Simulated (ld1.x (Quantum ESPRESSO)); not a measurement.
## Building the TM semilocal potential for rubidium (PBE, scalar-relativistic).

ld1.x (Quantum ESPRESSO) 7.5 input, shortened:

```
&input
   title='Rb', zed=37., rel=1, dft='PBE', iswitch=3,
   config='[Kr] 4d0 5s0.5 5p0'
 /
 &inputp
   pseudotype=1, tm=.true., lloc=2,
   nlcc=.true.
 /
3
4S  1  0   2.00   0.00  2.00  2.00  0.0
4P  2  1   6.00   0.00  2.45  2.45  0.0
4D  3  2   0.00   0.00  4.20  4.20  0.0
 &test
   configts(1)='4s2 4p6 4d0 5s0.5 5p0'
 /
```

Occupied shells without a wave of their own: 5s. They enter only through the test configuration that unscreens the potential, and ld1.x also counts them in the model core charge.

All-electron outer shells of the reference configuration (PBE, scalar-relativistic, ld1.x):

| shell | level (eV) | outermost node (bohr) | outermost maximum (bohr) |
| --- | --- | --- | --- |
| 3d | -106.64 | – | 0.39 |
| 4s | -34.55 | 0.62 | 1.25 |
| 4p | -18.61 | 0.64 | 1.42 |
| 5s | -4.12 | 1.78 | 4.01 |
| 5p | -2.25 | 2.17 | 5.55 |
| 4d | -1.65 | 0.70 | 3.50 |

Calculated quality:

```
Cutoffs needed      : 21 Ry and 45 Ry (the cutoffs (Ry, on a coarse ladder) from which the occupation-weighted sum of valence levels, in a spherical-Bessel basis at the reference potential, stays within 10 and 1 mRy of its value at 400 Ry)
Ghost test          : no extra level below or beside the all-electron valence levels (s, p, d tested); the semilocal form is local in each channel, so this says nothing of the separable form that plane-wave codes build from it (spherical-Bessel basis up to 400 Ry, 20 bohr box)
Configuration tests : 1 of 7 tests not solved or not reliable; not counted: 4s2 4p6 4d0 5s0 5p1 (solver errors, printed error -2.8 eV)
```

ld1.x takes every shell without a wave as core, so the model core holds the 5s electrons as well and exchange and correlation see them twice. This cancels in the reference configuration, but the file is broken for other ones, and its errors say nothing about a proper core correction.

Generation and tests took about 3.7 s on one core of a shared server CPU.
